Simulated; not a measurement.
Kinetic energies: the exact non-interacting value of the Kohn-Sham orbitals and orbital-free approximations, in hartree. Species: Mc [Rn] 5f14 6d10 7s2 7p3; Al2+ [Ne] 3s1; Cr [Ar] 3d5 4s1; P [Ne] 3s2 3p3; Am2+ [Rn] 5f7. All-electron calculation, non-relativistic Kohn-Sham, exchange-only LDA, spin-polarised, spherical densities, point nucleus. Program: a radial shooting solver on a logarithmic mesh with Libxc functionals. Every spin shell is full or empty, so the densities are truly spherical. Functionals are evaluated on that one density, not self-consistently.

functional           Mc     Al2+       Cr        P     Am2+
exact           43563.9  239.525  1040.27  338.889  27679.4
Thomas-Fermi      41776   220.99   970.36   313.84    26474
von Weizsacker    13638   155.43   554.94   209.47   9242.8
TF + vW           55415   376.42   1525.3   523.31    35717
TF + vW/9         43292   238.26   1032.0   337.11    27501
TF + vW/5         44504   252.08   1081.3   355.73    28323
LC94              43579   239.80   1039.8   339.44    27690
APBEK             43583   240.11   1040.9   339.88    27695
Perdew 92         43295   238.30   1032.1   337.16    27503
Thakkar           43182   239.47   1036.1   338.79    27454
Pearson           43241   235.09   1025.9   333.42    27464
LKT               49611   319.26   1308.4   444.86    31809
PG1               48260   304.59   1254.2   424.83    30893
DePristo-Kress    43473   239.55   1039.2   339.05    27626
Ernzerhof         43367   240.11   1036.8   339.29    27554

Cost: 5 timed runs behind this needed 0.17 to 0.56 s of wall time each (median 0.24 s), on one thread (processor not recorded).
